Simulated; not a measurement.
Consider the redistribution: `CCC[BH][AlH2]` + `[SbH3]` → `[BH2][AlH2]` + `CC[CH2][SbH2]`.

Program: an electronic-structure code. Geometries: PBE0-D4/def2-TZVP. ΔE: electronic, gas phase. CCSD(T)/CBS adds triple-zeta CCSD(T) − MP2 to the extrapolated MP2 energy (def2 sets, frozen cores). This one scheme is used for every species. Functionals use def2-TZVPP. B3LYP here is the variant with VWN-RPA as its local correlation; programs differ in this. def2 core potentials past Kr. For Sb outer-core shells are correlated without core-valence functions, which leaves a few kJ/mol of doubt a bond. One conformer a species, not always the lowest.

| level | ΔE (kJ/mol) | difference from CCSD(T)/CBS |
| --- | --- | --- |
| PBE0-D4 | 36.9 | 14.3 |
| B3LYP-D4 | 31.8 | 9.2 |
| B2PLYP | 27.2 | 4.6 |
| r2SCAN | 35.8 | 13.2 |
| PBE0 | 36.3 | 13.7 |
| HF/def2-TZVPP | 25.3 | 2.7 |
| MP2/def2-TZVPP | 20.3 | -2.3 |
| SCS-MP2/def2-TZVPP | 19.3 | -3.3 |
| CCSD/def2-TZVPP | 26.2 | 3.6 |
| CCSD(T)/def2-TZVPP | 26.0 | 3.4 |
| HF/def2-QZVPP | 24.6 | 2.0 |
| MP2/def2-QZVPP | 18.1 | -4.5 |
| SCS-MP2/def2-QZVPP | 17.4 | -5.2 |
| HF/CBS(def2) | 24.5 | 1.9 |
| MP2/CBS(def2) | 16.9 | -5.7 |
| CCSD/CBS(def2) | 22.8 | 0.2 |
| CCSD(T)/CBS | 22.6 | 0 |

Largest T1 diagnostic among the species: 0.014.

CCSD(T)/CBS has its own doubt, a few kJ/mol and more with outer-core shells, so smaller differences from it don't rank the levels.

Wall times of runs on species here (4 to 15 atoms): PBE0-D4/def2-TZVPP single point (4 runs), 0.35 to 4 s each on 2 to 4 threads; CCSD(T)/def2-QZVPP single point (2 runs), 8.5 s to 3.7 min each on 2 threads. They ran on various Arm Neoverse and Intel Xeon processors (where recorded). Some hosts were shared, and the program was a development build.
